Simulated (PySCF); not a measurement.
## NMR parameters of cyclo-(H2SnSe)2

cyclo-(H2SnSe)2, H4Se2Sn2, point group D2h.

Geometry:
```json
{"atom": "Sn1", "x (Å)": "0.998", "y (Å)": "-1.159", "z (Å)": "0.744"}
{"atom": "H2", "x (Å)": "2.310", "y (Å)": "-1.956", "z (Å)": "-0.021"}
{"atom": "H3", "x (Å)": "0.812", "y (Å)": "-1.666", "z (Å)": "2.371"}
{"atom": "Se4", "x (Å)": "1.205", "y (Å)": "1.388", "z (Å)": "0.563"}
{"atom": "Sn5", "x (Å)": "-0.964", "y (Å)": "1.138", "z (Å)": "-0.765"}
{"atom": "H6", "x (Å)": "-2.275", "y (Å)": "1.934", "z (Å)": "0.001"}
{"atom": "H7", "x (Å)": "-0.779", "y (Å)": "1.646", "z (Å)": "-2.392"}
{"atom": "Se8", "x (Å)": "-1.170", "y (Å)": "-1.410", "z (Å)": "-0.585"}
```

GIAO calculations in PySCF 2.14 on the PBE0-D3(BJ)/def2-SVP structure: isolated species, scalar relativity only through the core potential, equivalent atoms averaged; basis pcSseg-1 (def2-TZVP on Sn).

(1) Give the isotropic shieldings (ppm) with KT2, PBE0.

(2) And the chemical shifts, against references computed in the same way?

(3) Which part of the shielding of Se4/Se8 depends on the functional?

Results:

(1) 
```csv
atoms,environment,KT2,PBE0
Se4/Se8,selenium bonded to 2 Sn,1939,2032
H2/H3/H6/H7,hydrogen on a Sn bonded to 2 Se,24.51,24.87
HOMO–LUMO gap (eV),–,3.32,5.24
```

(2) 
```tsv
atoms	nucleus, reference	KT2	PBE0
Se4/Se8	77Se, Me2Se	-217	-262
H2/H3/H6/H7	1H, TMS	6.67	6.40
```

(3) Diamagnetic: KT2 3004, PBE0 2999 ppm; paramagnetic: KT2 -1066, PBE0 -967 ppm. The diamagnetic part, set mainly by inner electrons, hardly moves; the paramagnetic part goes with low-lying magnetically allowed excitations and carries the spread.

Sn is described by an effective core potential, so it has no shielding of its own here; spin–orbit effects on the atoms bonded to it, which can be large, are absent, and the values of these neighbours are rough. Relativistic effects, spin–orbit coupling among them, are left out; they matter for Se and for the light atoms bonded to it.

Wall-clock times with 8 atoms in the input: PBE0/pcSseg-1 Sn:def2-TZVP NMR shielding, 46 s; KT2/pcSseg-1 Sn:def2-TZVP NMR shielding, 47 s. They ran on one thread of Arm Neoverse V1. Each time covers all that its run computed. The hosts were shared with other jobs.
